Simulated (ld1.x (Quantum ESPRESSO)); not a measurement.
# What the settings do to the ultrasoft potential of mercury

Base potential:

- Element: mercury (Hg)
- Generator: ld1.x (Quantum ESPRESSO) 7.5
- Type: ultrasoft
- Functional: PBEsol
- Relativity: fully relativistic
- Frozen core: [Kr] 4d10 4f14
- Valence charge: 20
- Reference configuration: 5s2 5p6 5d10 6s1.75 6p0.25
- Partial waves: 5s (bound): rcut 1.40, rcutus 1.85 bohr; 6s (bound): rcut 1.40, rcutus 1.85 bohr; 5p (bound): rcut 1.50, rcutus 2.00 bohr; 6p (bound): rcut 1.50, rcutus 2.00 bohr; 5d (bound): rcut 2.00, rcutus 2.35 bohr; 5d channel at -0.1 Ry: rcut 2.00, rcutus 2.35 bohr
- Local potential: all-electron potential smoothed inside 1.70 bohr (lloc = -1)
- Core correction: none
- Augmentation charge: PSQ, inside the norm-conserving radii

Open shells are filled in proportion to 2j + 1 (rel_dist='average').

Cutoffs, loose and tight: the cutoffs (Ry, on a coarse ladder) from which the occupation-weighted sum of valence levels, in a spherical-Bessel basis at the reference potential, stays within 10 and 1 mRy of its value at 400 Ry. They do not see the model core or the augmentation charge, which bear on the density cutoff. Test errors are all-electron minus pseudo excitation energies from the reference, over the configurations 5s2 5p6 5d10 6s2 6p0; 5s2 5p6 5d10 6s1 6p0; 5s2 5p6 5d10 6s0 6p0; 5s2 5p6 5d10 6s1 6p1; 5s2 5p6 5d10 6s0 6p2; 5s2 5p5 5d10 6s2 6p0; 5s2 5p6 5d10 6s0 6p1. A dash means not determined; rows that change the core or the reference have their own tests.

Cutoffs are not given where the Bessel-basis levels miss the radial ones by over 6 mRy, ghosts where they miss by over 20 mRy; a channel whose overlap is not positive is not tested.

A file whose overlap is not positive is unfit for use, and its test errors describe a broken file.

```tsv
change	outcome	cutoff, loose	cutoff, tight	bound ghosts	largest test error (meV)
base	generated, overlap not positive	–	–	not determined (overlap not positive)	test run stopped at test 1 of 7 (negative rho)
waves 5d (bound): rcut 2.00, rcutus 2.50 bohr; 5d channel at -0.1 Ry: rcut 2.00, rcutus 2.50 bohr	generated, overlap not positive	–	–	not determined (overlap not positive)	test run stopped at test 1 of 7 (negative rho)
reference 5s2 5p6 5d9 6s0 6p0	generated	30 Ry	45 Ry	none	test run stopped at test 1 of 7 (negative rho)
waves 5s (bound): rcut 1.40, rcutus 2.04 bohr; 6s (bound): rcut 1.40, rcutus 2.04 bohr	failed: chargeps: negative rho	–	–	–	–
functional PW91	generated, overlap not positive	–	–	not determined (overlap not positive)	test run stopped at test 1 of 7 (negative rho)
core [Kr] 4d10, valence charge 34; reference 4f14 5s2 5p6 5d10 6s1 6p0; waves now 5s (bound): rcut 1.15, rcutus 1.30 bohr; 6s (bound): rcut 1.15, rcutus 1.30 bohr; 5p (bound): rcut 1.65, rcutus 1.85 bohr; 6p (bound): rcut 1.65, rcutus 1.85 bohr; 5d (bound): rcut 1.45, rcutus 1.95 bohr; 5d channel at -0.1 Ry: rcut 1.45, rcutus 1.95 bohr; 4f (bound): rcut 0.80, rcutus 0.85 bohr; 4f channel at -7.3 Ry: rcut 0.80, rcutus 0.85 bohr; local potential all-electron potential smoothed inside 0.70 bohr (lloc = -1); core correction Bessel-smoothed model core inside 0.80 bohr	failed: compute_chi: chi too large beyond r_c	–	–	–	–
local potential all-electron potential smoothed inside 1.85 bohr (lloc = -2)	generated	35 Ry	50 Ry	none	test run stopped at test 2 of 7 (negative rho), 1 before it not solved
type RRKJ; waves now 5s (bound): rc 1.85 bohr; 5p (bound): rc 2.00 bohr; 5d (bound): rc 2.35 bohr; local potential the d channel; rho0 0.02	failed: the pseudo-atom did not reach self-consistency	–	–	–	–
all radii scaled by about 0.74 (s 1.36, p 1.48, d 1.74 bohr, rcut 1.04/1.10/1.48); local potential all-electron potential smoothed inside 1.26 bohr (lloc = -1)	failed: chargeps: negative rho	–	–	–	–
```

Time and hardware: 9 timed runs behind this (4 unconverged or failed) lasted 0.17 to 4 s of wall time each (median 2.8 s), on one thread (processor not recorded).
